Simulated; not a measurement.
Species: Pa LXXVIII. Configuration: [Ne] 3s2 3p2. All-electron calculation, scalar-relativistic Kohn-Sham, PBEsol, spin-polarised, spherical densities, finite nucleus; open shells are filled with parallel spins first (spin-orbit coupling, left out, can overturn this in heavy ions); Fermi nuclear charge, rms radius 5.6995 fm. Program: a radial shooting solver on a logarithmic mesh with Libxc functionals.

Unscreened Slater integrals over Kohn-Sham orbitals (hartree). They are taken over the spin-up orbitals.

integral,value
"F0(3p,3p)",6.3796
"F2(3p,3p)",3.1684
"F0(3p,3s)",6.3829
"G1(3p,3s)",4.1421
"F0(3p,2p)",8.4446
"F2(3p,2p)",2.2102
"G0(3p,2p)",0.89742
"G2(3p,2p)",0.99534
"F0(3p,2s)",8.2747
"G1(3p,2s)",0.71396
"F0(3s,3s)",6.4027
"F0(3s,2p)",8.3456
"G1(3s,2p)",0.89931
"F0(3s,2s)",8.2453
"G0(3s,2s)",0.73320
"F0(2p,2p)",17.076
"F2(2p,2p)",8.0310
"F0(2p,2s)",16.220
"G1(2p,2s)",9.4294
"F0(2s,2s)",15.715

Derived for the open shells (J is the average intra-shell exchange parameter used in DFT+U). 3p: J = F2/5 = 0.6337 hartree.

The run behind this needed 0.1 s of wall time on one thread (processor not recorded).
